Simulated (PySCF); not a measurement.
B(H)(OH)(SiH3) (BH5OSi), SMILES B([SiH3])O. Atoms are numbered in the order given.

```xyz
8

B     -0.5918     0.7678     0.0000
H     -1.7575     1.0358     0.0000
O      0.2406     1.8354     0.0000
H      1.1794     1.6166     0.0000
Si     0.0650    -1.1563     0.0000
H     -0.4257    -1.8825     1.1996
H     -0.4257    -1.8825    -1.1996
H      1.5536    -1.2219     0.0000
```

The structure is a stationary point at B3LYP-D3(BJ)/def2-TZVP. Other conformers were not sampled.

Level of theory: M06-2X/def2-TZVPD (PySCF).

Mulliken values depend strongly on the basis, most of all with diffuse functions as here. ESP charges are fitted to the potential on shells at 1.4 to 2.0 van der Waals radii. Atomic charges (e):

```
atom  ESP fit    IAO  meta-Löwdin  Mulliken
----  -------  -----  -----------  --------
B1       0.40   0.07         0.07      0.39
H2      -0.10   0.00         0.00     -0.01
O3      -0.59  -0.51        -0.47     -0.51
H4       0.41   0.37         0.35      0.35
Si5     -0.05   0.42         0.31     -0.03
H6      -0.02  -0.11        -0.08     -0.05
H7      -0.02  -0.11        -0.08     -0.05
H8      -0.04  -0.13        -0.10     -0.08
```
